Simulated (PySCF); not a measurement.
These 6 structures share the formula C9H9N. Theory: PBE0-D3(BJ)/def2-SVP geometry optimisation, gas phase (PySCF 2.14.0). One conformer each; no zero-point energy, no entropy. No frequencies were run at this level. Point groups hold within 0.08 Å.

Problem. Rank from lowest to highest electronic energy at this level (kJ/mol).
A. `Cn1ccc2ccccc21` (1-methylindole)
B. `[CH:1]#[C:2]/[C:3]([C:4]#[N:5])=[CH:6]/[CH2:7][C:8](=[CH2:9])[CH3:10]` with C3–C6–C7–C8 -109°, C6–C7–C8–C9 -111°
C. `[CH2:1]=[C:2]=[C:3]([CH3:4])[c:5]1[cH:6][cH:7][n:8][cH:9][cH:10]1` with C2–C3–C5–C6 0°
D. `[CH3:1][CH2:2][CH2:3][CH2:4][C:5]#[C:6][C:7]#[C:8][C:9]#[N:10]` with C1–C2–C3–C4 180°, C2–C3–C4–C5 180°
E. `[CH2:1]=[C:2]=[CH:3][CH2:4][c:5]1[cH:6][cH:7][n:8][cH:9][cH:10]1` with C2–C3–C4–C5 -118°, C3–C4–C5–C6 -139°
F. `[CH:1]#[C:2][C:3]1([C@:4]2([CH:5]=[CH2:6])[CH:7]=[N:8]2)[CH2:9][CH2:10]1` with C2–C3–C4–C5 79°, C3–C4–C5–C6 -8°

Solution. A (0.0), C (201.3), E (223.3), B (412.4), D (429.3), F (576.8).

As drawn, the lowest has an aromatic ring, which the highest lacks; the highest has a three-membered ring, a C≡C bond and a C=N bond, which the lowest lacks.

```json
{"SMILES": "Cn1ccc2ccccc21", "E (Eh)": "-402.39117", "E rel (kJ/mol)": "0.0", "dipole (D)": "2.50", "point group": "–", "A, B, C (MHz)": "2659, 1308, 881.5"}
{"SMILES": "C=C=C(C)c1ccncc1", "E (Eh)": "-402.31449", "E rel (kJ/mol)": "201.3", "dipole (D)": "2.91", "point group": "Cs", "A, B, C (MHz)": "2726, 928.9, 699.3"}
{"SMILES": "C=C=CCc1ccncc1", "E (Eh)": "-402.30610", "E rel (kJ/mol)": "223.3", "dipole (D)": "2.53", "point group": "C1", "A, B, C (MHz)": "3919, 667.6, 586.5"}
{"SMILES": "C#C/C(C#N)=C/CC(=C)C", "E (Eh)": "-402.23409", "E rel (kJ/mol)": "412.4", "dipole (D)": "3.60", "point group": "C1", "A, B, C (MHz)": "2137, 768.5, 653.7"}
{"SMILES": "CCCCC#CC#CC#N", "E (Eh)": "-402.22764", "E rel (kJ/mol)": "429.3", "dipole (D)": "6.76", "point group": "Cs", "A, B, C (MHz)": "7511, 293.7, 284.7"}
{"SMILES": "C#CC1([C@]2(C=C)C=N2)CC1", "E (Eh)": "-402.17149", "E rel (kJ/mol)": "576.8", "dipole (D)": "1.25", "point group": "C1", "A, B, C (MHz)": "1646, 1335, 1124"}
```

Run times: 6 timed runs behind this (PBE0-D3(BJ)/def2-SVP geometry optimisation; inputs of 19 atoms) took 78 s to 7.1 min of wall time each (median 2.3 min), on one thread (processor not recorded).
